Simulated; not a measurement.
A made-up structure of C₂FSi, doublet:

```xyz
4
angstrom
F -1.0186 -1.9117 -0.2069
C -0.0037 -0.0203 0.3377
C -0.3406 -0.8275 -0.6395
Si 0.2850 0.7532 -1.3330
```

It is relaxed with PBE-D4/def2-SVP and then PBE0-D4/def2-TZVP. Atoms count as bonded within 1.22 times the sum of their covalent radii (H–H: 0.88 Å). The end point is not checked to be a true minimum.

Does its bonding change? (Judge from chemistry; the calculation decides.)

The calculation gives: No: no bond forms or breaks.

Where it ends: The first stage lowers the energy by 0.97 eV in 5 steps. It ends as C₂FSi ([F][C]1[C][Si]1):
```
4
angstrom
F -1.0058 -1.9649 -0.4244
C 0.0944 0.1175 0.3725
C -0.4178 -0.8015 -0.4103
Si 0.2512 0.6427 -1.3795
```

Labels in which every atom is bracketed show which atoms are joined, not bond orders.

For scale, one of the runs: PBE0-D4/def2-TZVP relaxation, 130 basis functions, launched by `dft run in.yaml --threads 2 --pin off --events-out ev --progress --plain --max-ram 4352MiB`. The run took about 19 s on 2 CPU threads of an Arm Neoverse V2 (shared host).
